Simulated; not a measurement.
All-electron atom: the radon ion Rn+ in [Hg] 6p3 6d2 (not the ground configuration).

All-electron calculation, scalar-relativistic Kohn-Sham, r2SCAN, spin-polarised, spherical densities, finite nucleus; open shells are filled with parallel spins first (spin-orbit coupling, left out, can overturn this in heavy ions); meta-GGA in the generalised Kohn-Sham scheme; Fermi nuclear charge, rms radius 5.6915 fm. Program: a radial shooting solver on a logarithmic mesh with Libxc functionals.

Energy parts (hartree):
total: -23548.9202
kinetic: 26986.1082
electron-nucleus: -59019.4893
Hartree: 8904.0702
exchange-correlation: -419.6094

Orbitals (lengths in bohr, moments of r in powers of bohr; r(max) is where P^2 peaks):
\begin{tabular}{lrrr}
orbital & occ. & eigenvalue (hartree) & r(max) \\ \hline
1s up & 1 & -3626.598 & 0.009126 \\
1s down & 1 & -3626.594 & 0.009126 \\
2s up & 1 & -662.0876 & 0.05340 \\
2s down & 1 & -662.0859 & 0.05340 \\
2p up & 3 & -561.5856 & 0.04490 \\
2p down & 3 & -561.5824 & 0.04490 \\
3s up & 1 & -163.2910 & 0.1506 \\
3s down & 1 & -163.2895 & 0.1506 \\
3p up & 3 & -134.7585 & 0.1518 \\
3p down & 3 & -134.7563 & 0.1518 \\
3d up & 5 & -107.3169 & 0.1240 \\
3d down & 5 & -107.3142 & 0.1240 \\
4s up & 1 & -39.64992 & 0.3374 \\
4s down & 1 & -39.64532 & 0.3374 \\
4p up & 3 & -30.27025 & 0.3574 \\
4p down & 3 & -30.26580 & 0.3574 \\
4d up & 5 & -19.89958 & 0.3621 \\
4d down & 5 & -19.89438 & 0.3621 \\
4f up & 7 & -8.61729 & 0.3216 \\
4f down & 7 & -8.61129 & 0.3216 \\
5s up & 1 & -8.10819 & 0.7208 \\
5s down & 1 & -8.09268 & 0.7210 \\
5p up & 3 & -5.37230 & 0.8005 \\
5p down & 3 & -5.36102 & 0.8011 \\
5d up & 5 & -2.30691 & 0.9330 \\
5d down & 5 & -2.28926 & 0.9330 \\
6s up & 1 & -1.37319 & 1.642 \\
6s down & 1 & -1.25104 & 1.608 \\
6p up & 3 & -0.79499 & 1.987 \\
6p down & 0 & -0.62818 & 1.942 \\
7s up & 0 & -0.27895 & 3.999 \\
6d up & 2 & -0.24295 & 2.963 \\
7p up & 0 & -0.16307 & 5.276 \\
5f up & 0 & -0.07182 & 2.833 \\
\end{tabular}

The highest occupied level is 6d up at -6.611 eV. The configuration is held as typed, so some empty levels lie below it. The electron density at the nucleus is 4.092e+06 e/bohr^3 (large components only). The density falls to 0.001 e/bohr^3 at r = 4.91 bohr.

Timing: the run behind this took 0.39 s on one thread of Arm Neoverse N1. The host was shared with other jobs, which can slow a run.
